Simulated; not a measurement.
Reactions of CH6FGaSi (`[CH3][Ga]([F])[SiH3]`).

Program: an electronic-structure code. Geometries: PBE0-D4/def2-TZVP. ΔE: electronic, gas phase. CCSD(T)/CBS is the MP2 limit (def2-TZVPP, def2-QZVPP) plus CCSD(T) − MP2 in def2-TZVPP, frozen cores. This one scheme is used for every species. DFT in def2-TZVPP. def2 core potentials past Kr. For Br, Ga, I, In outer-core shells are correlated without core-valence functions, which leaves a few kJ/mol of doubt a bond. Scalar relativity is left out up to krypton. Each species was taken in one conformer, which may not be the lowest.

```csv
reaction,PBE0-D4 (kJ/mol),ωB97X-V (kJ/mol)
`[CH3][Ga]([F])[SiH3]` + `BrCI` → `[CH3][GaH][SiH3]` + `FC(Br)I`,194,199
`[CH3][Ga]([F])[SiH3]` + `c1c[nH]cn1` → `Cc1ncc[nH]1` + `[F][GaH][SiH3]`,18,17
`[CH3][Ga]([F])[SiH3]` + `CSCF` → `CSC(F)[SiH3]` + `[CH3][GaH][F]`,45,37
`[CH3][Ga]([F])[SiH3]` + `CC(=N)O` → `C/C(O)=N\[SiH3]` + `[CH3][GaH][F]`,-16,-25
`[CH3][Ga]([F])[SiH3]` + `C[Si](O)([SiH3])S` → `O[Si]([SiH3])([SiH3])S` + `[CH3][Ga]([CH3])[F]`,29,31
`[CH3][Ga]([F])[SiH3]` + `C#CO` → `C#CO[SiH3]` + `[CH3][GaH][F]`,-54,-70
`[CH3][Ga]([F])[SiH3]` + `O[SiH2][AlH2]` → `[AlH2][SiH2]O[SiH3]` + `[CH3][GaH][F]`,-68,-83
`[CH3][Ga]([F])[SiH3]` + `C[O][In]([OH])[OH]` → `C[O][In]([OH])[O][SiH3]` + `[CH3][GaH][F]`,-66,-82
`[CH3][Ga]([F])[SiH3]` + H–F → `[CH3][Ga]([F])[F]` + SiH₄,-63,-82
`[CH3][Ga]([F])[SiH3]` + `CN[SiH2]F` → `CN([SiH3])[SiH2]F` + `[CH3][GaH][F]`,-18,-30
```

(1) Give the CCSD(T)/CBS values in the same order. (An estimate is asked.)

Largest T1 diagnostic: 0.017, for `C[O][In]([OH])[OH]`.

Results:

(1) The program gave: 208, 25, 39, -23, 28, -69, -82, -82, -70, -30 kJ/mol.

Wall times of runs on species here (2 to 13 atoms): PBE0-D4/def2-TZVPP single point (26 runs), 0.15 to 12 s each; PBE0-D4/def2-TZVP vibrational analysis (18 runs), 1.2 s to 3.2 min each. They ran on 2 to 4 threads of various AMD EPYC, Arm Neoverse and Intel Xeon processors (where recorded). Some hosts were shared, so the times are rough. The program was a development build.
